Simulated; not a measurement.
All-electron atom: Th+ in [Rn] 7s2 7p1 (not the ground configuration). All-electron calculation, Dirac Kohn-Sham, PBEsol, spin-unpolarised, spherical densities, point nucleus; open shells fill j = l - 1/2 first. Program: a radial shooting solver on a logarithmic mesh with Libxc functionals.

Normalised radial functions P(r) = r R(r) (large component), r in bohr:

| r | 5d5/2 | 6s1/2 | 6d3/2 |
|---|---|---|---|
| 0.0006567 | 0.0000 | 0.0469 | 0.0000 |
| 0.0007707 | 0.0000 | 0.0523 | 0.0000 |
| 0.0009044 | 0.0000 | 0.0581 | 0.0000 |
| 0.001061 | 0.0000 | 0.0644 | 0.0000 |
| 0.001245 | 0.0000 | 0.0711 | 0.0000 |
| 0.001462 | 0.0000 | 0.0783 | 0.0000 |
| 0.001715 | 0.0001 | 0.0857 | 0.0001 |
| 0.002013 | 0.0001 | 0.0934 | 0.0001 |
| 0.002362 | 0.0001 | 0.1010 | 0.0001 |
| 0.002772 | 0.0002 | 0.1084 | 0.0002 |
| 0.003253 | 0.0004 | 0.1152 | 0.0003 |
| 0.003817 | 0.0006 | 0.1209 | 0.0004 |
| 0.004479 | 0.0009 | 0.1250 | 0.0006 |
| 0.005257 | 0.0014 | 0.1267 | 0.0008 |
| 0.006169 | 0.0022 | 0.1252 | 0.0012 |
| 0.007239 | 0.0034 | 0.1195 | 0.0018 |
| 0.008495 | 0.0053 | 0.1087 | 0.0026 |
| 0.009969 | 0.0081 | 0.0917 | 0.0038 |
| 0.0117 | 0.0123 | 0.0677 | 0.0055 |
| 0.01373 | 0.0185 | 0.0365 | 0.0080 |
| 0.01611 | 0.0276 | -0.0017 | 0.0115 |
| 0.01891 | 0.0407 | -0.0454 | 0.0165 |
| 0.02219 | 0.0590 | -0.0917 | 0.0233 |
| 0.02604 | 0.0843 | -0.1359 | 0.0324 |
| 0.03055 | 0.1182 | -0.1713 | 0.0443 |
| 0.03585 | 0.1618 | -0.1900 | 0.0594 |
| 0.04208 | 0.2156 | -0.1836 | 0.0775 |
| 0.04938 | 0.2779 | -0.1457 | 0.0980 |
| 0.05794 | 0.3444 | -0.0743 | 0.1190 |
| 0.068 | 0.4062 | 0.0242 | 0.1374 |
| 0.0798 | 0.4500 | 0.1331 | 0.1486 |
| 0.09439 | 0.4572 | 0.2291 | 0.1462 |
| 0.1108 | 0.4076 | 0.2692 | 0.1245 |
| 0.13 | 0.2885 | 0.2318 | 0.0799 |
| 0.1525 | 0.0984 | 0.1096 | 0.0133 |
| 0.179 | -0.1435 | -0.0729 | -0.0672 |
| 0.2101 | -0.3932 | -0.2576 | -0.1454 |
| 0.2465 | -0.5876 | -0.3679 | -0.1995 |
| 0.2893 | -0.6598 | -0.3399 | -0.2078 |
| 0.3395 | -0.5627 | -0.1577 | -0.1573 |
| 0.3984 | -0.2912 | 0.1262 | -0.0509 |
| 0.4675 | 0.1089 | 0.4026 | 0.0893 |
| 0.5487 | 0.5494 | 0.5470 | 0.2263 |
| 0.6439 | 0.9264 | 0.4763 | 0.3172 |
| 0.7556 | 1.1535 | 0.1898 | 0.3275 |
| 0.8867 | 1.1926 | -0.2247 | 0.2428 |
| 1.041 | 1.0641 | -0.6306 | 0.0751 |
| 1.221 | 0.8319 | -0.9044 | -0.1421 |
| 1.433 | 0.5722 | -0.9846 | -0.3639 |
| 1.682 | 0.3449 | -0.8847 | -0.5469 |
| 1.973 | 0.1802 | -0.6736 | -0.6588 |
| 2.316 | 0.0804 | -0.4373 | -0.6871 |
| 2.718 | 0.0301 | -0.2418 | -0.6407 |
| 3.189 | 0.0093 | -0.1130 | -0.5426 |
| 3.742 | 0.0023 | -0.0440 | -0.4174 |
| 4.392 | 0.0004 | -0.0139 | -0.2886 |
| 5.154 | 0.0001 | -0.0034 | -0.1761 |
| 6.048 | 0.0000 | -0.0006 | -0.0932 |
| 7.097 | 0.0000 | -0.0001 | -0.0424 |
| 8.329 | 0.0000 | 0.0000 | -0.0162 |
| 9.774 | 0.0000 | 0.0000 | -0.0050 |
| 11.47 | 0.0000 | 0.0000 | -0.0012 |
| 13.46 | 0.0000 | 0.0000 | -0.0002 |

5d5/2: eigenvalue -97.604 eV, 2 radial nodes at r = 0.163, 0.449 bohr, <r> = 0.942 bohr, 90 % of the charge inside 1.37 bohr. 6s1/2: eigenvalue -55.488 eV, 5 radial nodes at r = 0.0160, 0.0656, 0.169, 0.372, 0.816 bohr, <r> = 1.53 bohr, 90 % of the charge inside 2.16 bohr. 6d3/2 (empty): eigenvalue -11.464 eV, 3 radial nodes at r = 0.157, 0.423, 1.10 bohr, <r> = 2.70 bohr, 90 % of the charge inside 4.03 bohr.

The run behind this took 0.24 s of wall time on one thread (processor not recorded).
